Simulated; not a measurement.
A set of 12 reactions (ligand exchange), with CCSD(T)/CBS values in kJ/mol:

```csv
reaction,ΔE
`[SiH3]C#CS[SiH3]` + `C=C(F)S` → `C=C(F)S[SiH3]` + `[SiH3]C#CS`,1.2
`COC[SiH2]P` + NH₃ → `N[SiH2]P` + `COC`,-55.3
`CBI` + `O[SiH2]F` → `CBO[SiH2]F` + HI,-56.2
`C[CH2][AlH][AlH][SiH3]` + `O[SiH3]` → `C[CH2][AlH][O][SiH3]` + `[AlH2][SiH3]`,-160.2
`N[SiH2]C=O` + `N[SiH](N)O` → `N[SiH2]N[SiH](N)O` + `C=O`,-95.3
`N[SiH2][SiH2]F` + H₂Se → `N[SiH2][SiH2][SeH]` + H–F,47.9
`C[N](C)[Ga]([F])[Br]` + HCl → `[F][Ga]([Cl])[Br]` + `CNC`,-54.3
`O[C](=S)[InH][F]` + `N#CO` → `N#C[O][InH][F]` + `OC=S`,-55.7
`[NH2][Mg][SH]` + CH₃OH → `C[O][Mg][NH2]` + H₂S,16.0
`[F][Ge][SH]` + HBr → `[SH][Ge][Br]` + H–F,-23.3
`[OH][Zn][SH]` + H₂Se → `[OH][Zn][SeH]` + H₂S,-19.5
`O[BH][GeH2][CH2]O` + `OCS` → `OBSCO` + `O[CH2][GeH3]`,-97.5
```

Gas-phase electronic energies from the program, PBE0-D4/def2-TZVP geometries. CBS: MP2 limit from def2 TZ/QZ plus the TZ coupled-cluster correction, frozen cores. This one scheme is used for every species. DFT in def2-TZVPP. B3LYP here is the variant with VWN-RPA as its local correlation; programs differ in this. Elements past krypton have def2 core potentials. For Br, Ga, Ge, I, In, Mg, Se outer-core shells are correlated without core-valence functions, which leaves a few kJ/mol of doubt a bond. Scalar relativity is left out up to krypton. One conformer a species, not always the lowest.

(1) Give the mean, mean absolute and largest difference (level minus CCSD(T)/CBS, kJ/mol) for: PBE-D4, r2SCAN-D4, B3LYP-D4, B2PLYP, PBE, r2SCAN, B3LYP, SCS-MP2/def2-TZVPP, CCSD/def2-TZVPP, MP2/def2-QZVPP, SCS-MP2/def2-QZVPP, HF/CBS(def2), MP2/CBS(def2), CCSD/CBS(def2). (Estimate.)

The largest T1 diagnostic in the set is 0.019, for `O[C](=S)[InH][F]` (customary mark 0.02).

CCSD(T)/CBS is a level of theory with its own doubt, and the functionals carry their triple-zeta basis error, so these figures describe this set and don't rank the functionals.

Results:

(1) The calculation gave: 
| level | mean | mean absolute | largest |
| --- | --- | --- | --- |
| PBE-D4 | 4.5 | 7.2 | 23.8 |
| r2SCAN-D4 | 0.5 | 4.3 | -10.6 |
| B3LYP-D4 | -0.9 | 4.2 | -9.7 |
| B2PLYP | -0.5 | 5.5 | 14.7 |
| PBE | 5.4 | 7.6 | 25.8 |
| r2SCAN | 0.7 | 4.9 | -12.6 |
| B3LYP | 0.6 | 7.2 | 21.2 |
| SCS-MP2/def2-TZVPP | -1.5 | 4.8 | -11.3 |
| CCSD/def2-TZVPP | -0.2 | 3.5 | 9.7 |
| MP2/def2-QZVPP | -1.8 | 3.9 | -11.0 |
| SCS-MP2/def2-QZVPP | -1.9 | 4.4 | -12.8 |
| HF/CBS(def2) | -6.9 | 16.5 | -41.2 |
| MP2/CBS(def2) | -2.0 | 4.3 | -10.6 |
| CCSD/CBS(def2) | -0.9 | 2.5 | -6.0 |

Wall-clock times of runs on species here (2 to 15 atoms): PBE-D4/def2-TZVPP single point (45 runs), 0.2 to 3.8 s each on 2 to 4 threads, plus one NVIDIA H100 GPU for 2 of the runs; r2SCAN-D4/def2-TZVPP single point (45 runs), 0.45 to 7 s each on 2 to 4 threads, plus one NVIDIA H100 GPU for 2 of the runs; MP2/def2-QZVPP single point (30 runs), 4.3 to 85 s each on 2 to 4 threads, plus one NVIDIA H100 GPU for 2 of the runs; PBE0-D4/def2-TZVP vibrational analysis (36 runs), 1.2 s to 3.3 min each on 2 to 4 threads, plus one NVIDIA H100 GPU for one of the runs. They ran on various AMD EPYC, Arm Neoverse and Intel Xeon processors (where recorded). Some hosts and some GPUs were shared, so the times are rough. The program was a development build.
